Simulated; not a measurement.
Reactions of CH6F2SiSn, SMILES `F[SiH2][CH2][SnH2][F]`.

Gas-phase electronic energies from the program, PBE0-D4/def2-TZVP geometries. CCSD(T)/CBS adds triple-zeta CCSD(T) − MP2 to the extrapolated MP2 energy (def2 sets, frozen cores). This one scheme is used for every species, atoms too. Functionals use def2-TZVPP. Open shells (•) are unrestricted, without spin–orbit coupling. Spin–orbit coupling would lower the free atoms: a little for C, F, Si; strongly for Sn. def2 core potentials past Kr. For As, Br, I, Se, Sn outer-core shells are correlated without core-valence functions, so the limit isn't a true one: a few kJ/mol of doubt a bond, and 10 to 20 or more in all where bonds break to atoms. Scalar relativity is left out up to krypton. One conformer a species, not always the lowest. Close contacts that the SMILES don't draw, and that count in the energies: F···Al 2.07 Å in `C[CH]([AlH2])[SiH2]F`.

```csv
reaction,PBE-D4 (kJ/mol),CCSD(T)/CBS(def2) (kJ/mol)
`F[SiH2][CH2][SnH2][F]` → C• + 2 F• + 6 H• + Si• + Sn•,3660,3686
`F[SiH2][CH2][SnH2][F]` + `BN[SiH3]` → `BN([SiH3])[SiH2]F` + `[CH3][SnH2][F]`,-38,-45
`F[SiH2][CH2][SnH2][F]` + `C[CH](F)[AlH2]` → `C[CH]([AlH2])[SiH2]F` + `F[CH2][SnH2][F]`,1,10
`F[SiH2][CH2][SnH2][F]` + `C#N` → `N#[C][SnH2][F]` + `C[SiH2]F`,-20,-17
`F[SiH2][CH2][SnH2][F]` + BH₃ → `B[CH2][SnH2][F]` + `F[SiH3]`,-29,-19
`F[SiH2][CH2][SnH2][F]` + `CB[SiH3]` → `F[SiH2]B[SiH3]` + `C[CH2][SnH2][F]`,80,89
`F[SiH2][CH2][SnH2][F]` + `[AsH3]` → `[F][SnH2][AsH2]` + `C[SiH2]F`,-68,-59
`F[SiH2][CH2][SnH2][F]` + `B[SeH]` → `B[Se][SiH2]F` + `[CH3][SnH2][F]`,-46,-43
`F[SiH2][CH2][SnH2][F]` + HI → `[F][SnH2][I]` + `C[SiH2]F`,-115,-114
`F[SiH2][CH2][SnH2][F]` + HBr → `[F][SnH2][Br]` + `C[SiH2]F`,-108,-105
```

Largest T1 diagnostic: 0.014, for `N#[C][SnH2][F]`.

Wall-clock times of runs on species here (2 to 13 atoms): PBE-D4/def2-TZVPP single point (24 runs), 0.35 to 5.5 s each on 2 to 4 threads; PBE0-D4/def2-TZVPP single point (24 runs), 0.3 to 6 s each on 2 to 4 threads; CCSD(T)/def2-TZVPP single point (24 runs), 0.6 s to 3.3 min each on 2 to 4 threads, plus one NVIDIA H100 GPU for 4 of the runs; PBE0-D4/def2-TZVP vibrational analysis (20 runs), 3.5 s to 2.9 min each on 2 to 4 threads. They ran on various AMD EPYC, Arm Neoverse and Intel Xeon processors (where recorded). Some hosts and some GPUs were shared, and the program was a development build.
